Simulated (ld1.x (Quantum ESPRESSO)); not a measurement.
## Building the TM potential for nobelium (LDA (PZ), fully relativistic).

```json
{
  "Element": "No (Z = 102)",
  "Generator": "ld1.x (Quantum ESPRESSO) 7.5",
  "Type": "norm-conserving Troullier–Martins (Kleinman–Bylander form)",
  "Functional": "LDA (PZ)",
  "Relativity": "fully relativistic",
  "Frozen core": "[Xe] 4f14",
  "Valence charge": "34",
  "Reference configuration": "5d10 5f14 6s2 6p6 6d0 7s2 7p0",
  "Partial waves": "6s (bound): rc 2.05 bohr; 6p (bound): rc 2.65 bohr; 5f (bound): rc 1.00 bohr; 5d (bound): rc 1.10 bohr",
  "Local potential": "the d channel",
  "Core correction": "none"
}
```

Open shells are filled in proportion to 2j + 1 (rel_dist='average').

Occupied shells without a wave of their own: 7s. They enter only through the test configuration that unscreens the potential.

All-electron outer shells of the reference configuration (LDA (PZ), scalar-relativistic, ld1.x):

```json
{"shell": "5s", "level (eV)": "-474.15", "outermost node (bohr)": "0.31", "outermost maximum (bohr)": "0.52"}
{"shell": "5p", "level (eV)": "-302.31", "outermost node (bohr)": "0.35", "outermost maximum (bohr)": "0.59"}
{"shell": "5d", "level (eV)": "-146.51", "outermost node (bohr)": "0.36", "outermost maximum (bohr)": "0.65"}
{"shell": "6s", "level (eV)": "-64.32", "outermost node (bohr)": "0.64", "outermost maximum (bohr)": "1.09"}
{"shell": "6p", "level (eV)": "-25.85", "outermost node (bohr)": "0.73", "outermost maximum (bohr)": "1.35"}
{"shell": "5f", "level (eV)": "-5.94", "outermost node (bohr)": "0.36", "outermost maximum (bohr)": "0.79"}
{"shell": "7s", "level (eV)": "-4.35", "outermost node (bohr)": "1.45", "outermost maximum (bohr)": "3.08"}
{"shell": "7p", "level (eV)": "-0.84", "outermost node (bohr)": "1.94", "outermost maximum (bohr)": "4.95"}
{"shell": "6d", "level (eV)": "-0.41", "outermost node (bohr)": "0.88", "outermost maximum (bohr)": "2.46"}
```

Q: Is a potential produced?

A: No. ld1.x (Quantum ESPRESSO) 7.5 stopped with "run_pseudo: Errors in PS-KS equation": the pseudo-atom solver did not find the valence states with the expected number of nodes, which is the usual sign of a ghost state. Before that it printed "Warning: n=2, l=0 expected 1 nodes, found 2".

The run behind this lasted 3.1 s of wall time on one thread (processor not recorded).
